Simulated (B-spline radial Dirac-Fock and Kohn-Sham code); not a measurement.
Form factor and incoherent scattering function of Cf⁷¹⁺

System: californium as Cf⁷¹⁺, 1s2 2s2 2p6 3s2 3p6 3d9.

Calculated with a radial atomic solver, using Dirac-Fock densities. f₀ is the Fourier transform of the spherical electron density, S the Waller-Hartree incoherent function, and s = sin θ/λ.

```
s (Å⁻¹)      f₀       S
      0  27.000   0.000
   0.05  26.994   0.005
    0.1  26.975   0.022
   0.15  26.943   0.049
    0.2  26.898   0.088
   0.25  26.841   0.137
    0.3  26.772   0.196
   0.35  26.690   0.267
    0.4  26.596   0.347
   0.45  26.490   0.438
    0.5  26.373   0.538
    0.6  26.103   0.768
    0.7  25.789   1.034
    0.8  25.433   1.334
    0.9  25.038   1.664
      1  24.607   2.024
    1.1  24.142   2.408
    1.2  23.646   2.814
    1.4  22.578   3.679
    1.6  21.429   4.595
    1.8  20.227   5.539
      2  18.997   6.490
    2.5  15.962   8.800
      3  13.208  10.898
    3.5  10.907  12.731
      4   9.109  14.311
      5   6.814  16.857
      6   5.628  18.794
```

f₀ starts at the number of electrons, 27, and has fallen to half at s ≈ 2.95 Å⁻¹. The sum of ⟨r²⟩ over the electrons is 0.3459 bohr².
